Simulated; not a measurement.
All-electron atom: Db92+ in [Ne] 3s2 3p1 (the NIST ground configuration). Calculated with a radial shooting solver on a logarithmic mesh with Libxc functionals: Dirac Kohn-Sham, PBE, spin-unpolarised, spherical densities, point nucleus; open shells are shared between the two j in proportion to 2j + 1.

Normalised radial functions P(r) = r R(r) (large component), r in bohr:

| r | 2s1/2 | 3s1/2 |
|---|---|---|
| 0.001384 | 2.0376 | 1.0652 |
| 0.001921 | 2.3253 | 1.2101 |
| 0.002645 | 2.5590 | 1.3224 |
| 0.003642 | 2.6801 | 1.3688 |
| 0.005016 | 2.5928 | 1.2956 |
| 0.006908 | 2.1754 | 1.0366 |
| 0.009513 | 1.3080 | 0.5299 |
| 0.0131 | -0.0625 | -0.2369 |
| 0.01804 | -1.8135 | -1.1502 |
| 0.02484 | -3.5424 | -1.8866 |
| 0.03421 | -4.5990 | -1.9215 |
| 0.04712 | -4.4211 | -0.8041 |
| 0.06489 | -3.0833 | 1.2598 |
| 0.08936 | -1.4465 | 3.0451 |
| 0.1231 | -0.4033 | 3.1635 |
| 0.1695 | -0.0558 | 1.7872 |
| 0.2334 | -0.0030 | 0.5069 |
| 0.3214 | 0.0000 | 0.0593 |

2s1/2: eigenvalue -41476 eV, 1 radial node at r = 0.0129 bohr, <r> = 0.0448 bohr, 90 % of the charge inside 0.0718 bohr. 3s1/2: eigenvalue -16687.2 eV, 2 radial nodes at r = 0.0120, 0.0539 bohr, <r> = 0.112 bohr, 90 % of the charge inside 0.165 bohr.

The calculation behind this took 3.7 s of wall time on one thread of Intel Xeon Platinum 8488C. The host was shared with other jobs.
